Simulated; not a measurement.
The program was given this input:
Input:
```yaml
crystal:
  periodic: [false, false, false]
  atoms:
    - {symbol: B, position_ang: [-0.01665964, 0.22066266, 0.40640217]}
    - {symbol: F, position_ang: [-1.17616439, -0.61899512, 0.19030536]}
    - {symbol: F, position_ang: [0.09130990, 1.86977730, -1.60863335]}
    - {symbol: F, position_ang: [1.14209631, -0.64043271, 0.29697767]}
basis:
  gaussian:
    orbitals: 6-31G__.json
hamiltonian:
  xc: pbe0
total_charge: -1
magnetization: {spin_polarized: true, initial_magnetization: 1}
scf: {lower_state_search: standard}
```
The basis file holds 6-31G** in the JSON format of the Basis Set Exchange.

Problem. What does this run give for the total energy, <S^2>, number of basis functions?

Solution. 
```yaml
total_energy: -324.0544 Eh
"<S^2>": 0.765
number_of_basis_functions: 60
```

A gas-phase anion may not be bound at this level; its values then depend on the basis.
